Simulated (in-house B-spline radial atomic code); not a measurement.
Results of a calculation; reference values are marked as such.
From levels and matrix elements to observables: Lr¹⁰⁰⁺

One electron outside the 1s2 core, from an all-electron radial atomic-structure program (B-spline basis): Brueckner orbitals with a screened correlation potential on Dirac-Hartree-Fock, Breit and QED terms for the lowest states, dipole elements in length form with static core polarisation. The core's own polarisability, by RPA, is 3.813e-08 bohr³.

```
state  removal energy (cm⁻¹)  size of the reduced dipole element to 2s1/2 (a.u.)
2s1/2              352612904                                                   -
3s1/2              149052562                                                   -
2p1/2              350002717                                             0.03085
2p3/2              290326339                                             0.05178
3p1/2              148400763                                             0.02077
3p3/2              130551274                                             0.01673
```

Use R = 109737.3 cm⁻¹, 1 hartree = 219474.6 cm⁻¹, c = 137.036 and 1 a.u. of rate = 4.1341e16 s⁻¹.

(1) Find the quantum defects of the two s states and predict 4s1/2.

(2) What are the wavelength, oscillator strength and rate of 2s1/2–2p3/2?

Answers

(1) With n* = 101 √(R/E): 2s1/2 has n* = 1.7818, δ = 0.2182; 3s1/2 has n* = 2.7405, δ = 0.2595. Ritz's form δ = δ0 + b/n*² gives b = -0.227, δ0 = 0.2897, so with n* ≈ 4 − 0.2595, δ = 0.2735 and E = R × 101²/(4 − 0.2735)² = 80611234 cm⁻¹. The program finds 80983572 cm⁻¹. In so highly charged an ion δ holds relativistic, Breit and QED shifts that Ritz's form doesn't follow, and the higher level lacks the last two.

(2) ΔE = 62286565 cm⁻¹ = 283.79847 hartree, λ = 0.16055 nm in vacuum. f = (2/3) ΔE D²/(2j + 1 of the lower state) = (2/3) × 283.79847 × 0.05178²/2 = 0.2536. A = (4/3) ΔE³ D²/(c³ (2j' + 1)) = 7.9383e-03 a.u. = 3.282e+14 s⁻¹, a partial lifetime of 3.047e-06 ns.

The calculation behind this took 11 s (wall time) on one thread (processor not recorded).
